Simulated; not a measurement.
Computed with an electronic-structure code on PBE0-D4/def2-TZVP structures; ΔE is electronic, products minus reactants. CBS: MP2 limit from def2 TZ/QZ plus the TZ coupled-cluster correction, frozen cores. DFT in def2-TZVPP. For Ge outer-core shells are correlated without core-valence functions, which leaves a few kJ/mol of doubt a bond. Scalar relativity is left out up to krypton. One conformer a species, not always the lowest.

Consider the ligand exchange at a B–O bond: `BOB[SiH3]` + `C=C[NH][GeH3]` → `B[N]([GeH3])C=C` + `OB[SiH3]`.

CCSD(T)/CBS gives -42.8 kJ/mol.

(1) Another level gave -42.8 kJ/mol. Which?
A. PBE0/def2-TZVPP
B. PBE/def2-TZVPP
C. PBE-D4/def2-TZVPP
D. HF/def2-TZVPP

Largest T1 diagnostic among the species: 0.014.

Answers

(1) B. PBE -42.8, PBE0 -38.0, HF/def2-TZVPP -8.9, PBE-D4 -47.1 kJ/mol.

In def2-TZVPP, CCSD(T) changes the Hartree–Fock value by −34.9 kJ/mol (the triples alone add −5.1 kJ/mol) and MP2 changes it by −36.0 kJ/mol. The D4 term adds −7.1 kJ/mol with B3LYP and −3.7 kJ/mol with PBE0; it sums over pairs of atoms, weighted by their polarisabilities, and B3LYP, whose exchange is more repulsive, gets the larger term.

B3LYP here is the variant with VWN-RPA as its local correlation; programs differ in this.

CCSD(T)/CBS has its own doubt, a few kJ/mol and more with outer-core shells, so smaller differences from it don't rank the levels.

Wall times of runs on species here (8 to 13 atoms): PBE-D4/def2-TZVPP single point (4 runs), 1.8 to 9.5 s each on 2 to 4 threads, plus one NVIDIA H100 GPU for one of the runs; PBE0-D4/def2-TZVP vibrational analysis (3 runs), 57 s to 2.2 min each on 2 to 4 threads. They ran on AMD EPYC 7R13 or Arm Neoverse V1. The hosts and some GPUs were shared with other jobs. The program was a development build.
